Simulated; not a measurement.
Polarisabilities and homonuclear dispersion coefficients (atomic units). Calculated with a radial shooting solver on a logarithmic mesh with Libxc functionals: scalar-relativistic Kohn-Sham, LB94 model potential, spin-polarised, spherical densities, finite nucleus; open shells are filled with parallel spins first (spin-orbit coupling, left out, can overturn this in heavy ions); Fermi nuclear charge, rms radius of each element as measured or else 0.836 A^(1/3) + 0.57 fm. Response by self-consistent Sternheimer equations with the Hartree and adiabatic LDA kernel, the relativistic mass of each level held fixed and spin-orbit coupling left out. For heavy and open-shell atoms this level of theory can miss by tens of per cent. "Uncoupled" leaves out the induced potential. Quadrupole and octupole values are given only where no p, d or f shell is open.

species	configuration	alpha1 (bohr^3)	alpha1, uncoupled	alpha2 (bohr^5)	alpha3 (bohr^7)	C6	C8	recommended alpha1
H	1s1	5.199	5.094	19.78	180.8	7.972	172.6	4.50711 +/- 3e-05
Tb2+	[Xe] 4f9	8.164	17.98	-	-	45.41	-	-
Xe	[Xe]	27.03	45.05	201.9	3152	284.1	11210	27.32 +/- 0.2
Cl3+	[Ne] 3s2 3p2	4.319	7.201	-	-	11.68	-	-
Ru	[Kr] 4d7 5s1	44.43	75.66	-	-	383.1	-	72 +/- 10
Ca2+	[Ar]	3.392	5.338	7.574	35.48	11.34	145.4	-
Po	[Hg] 6p4	42.10	66.43	-	-	-	-	44 +/- 4
Er3+	[Xe] 4f11	4.821	9.274	-	-	25.10	-	-

Recommended values: Schwerdtfeger and Nagle, table of static dipole polarisabilities (2023 update), measured or computed.

Cost: 8 timed runs behind this took 0.07 to 2 s of wall time each (median 1.3 s), on one thread (processor not recorded).
